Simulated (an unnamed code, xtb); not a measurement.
One start, two levels: CH7FSi2 (intended: SMILES FC[SiH2][SiH3]), every atom displaced at random, sigma 0.30 A.

```xyz
11

F      1.8703    -1.1534     0.9037
C      0.3046    -0.5017     1.2644
Si    -0.6208    -0.4880     0.3721
Si     0.3872     1.3315    -1.4856
H      0.7503     0.1465     1.5763
H      0.0397    -1.5680     2.0189
H     -2.1821     0.5847     1.1765
H     -1.3009    -2.1936    -0.4895
H      1.3889     0.2499    -2.5471
H      0.1185     2.2663    -0.4858
H     -0.7557     1.3259    -2.3039
```
Charge 0, spin multiplicity 1.

With GFN2-xTB in xtb the first stationary point (minimum) lies 25.34 eV below the start; the intended bonds are there; point group C1.

**Question.** What does B3LYP (VWN5)/def2-TZVP, restricted as run in the unnamed code give from the same start?

**Answer.** The same connectivity: the first stationary point (minimum) lies 17.28 eV below the start; the intended bonds are there; point group C1.
Bond lengths (Å): F1–C2 1.407, C2–Si3 1.908, C2–H5 1.094, C2–H6 1.094, Si3–Si4 2.352, Si3–H7 1.487, Si3–H8 1.484, Si4–H9 1.482, Si4–H10 1.485, Si4–H11 1.484; angles (°): F1–C2–Si3 110.1, F1–C2–H5 107.7, F1–C2–H6 107.6, Si3–C2–H5 111.6, Si3–C2–H6 111.6, H5–C2–H6 108.0, C2–Si3–Si4 111.5, C2–Si3–H7 106.7, C2–Si3–H8 109.2, Si4–Si3–H7 110.4, Si4–Si3–H8 110.6, H7–Si3–H8 108.3, Si3–Si4–H9 111.0, Si3–Si4–H10 110.0 (the first ones only). B3LYP (VWN5): Another start of this set ends 2.49 eV lower at this level (F[SiH2]C[SiH3]; C1). Bonds are judged by distance (1.2 times the sum of covalent radii, 1.32 for bridging hydrogen, 1.5 where pieces are held stiffly; atoms across a flat four-ring of two O, N, S or halogen bridges, and doubly bridged s-block atoms, are not joined).
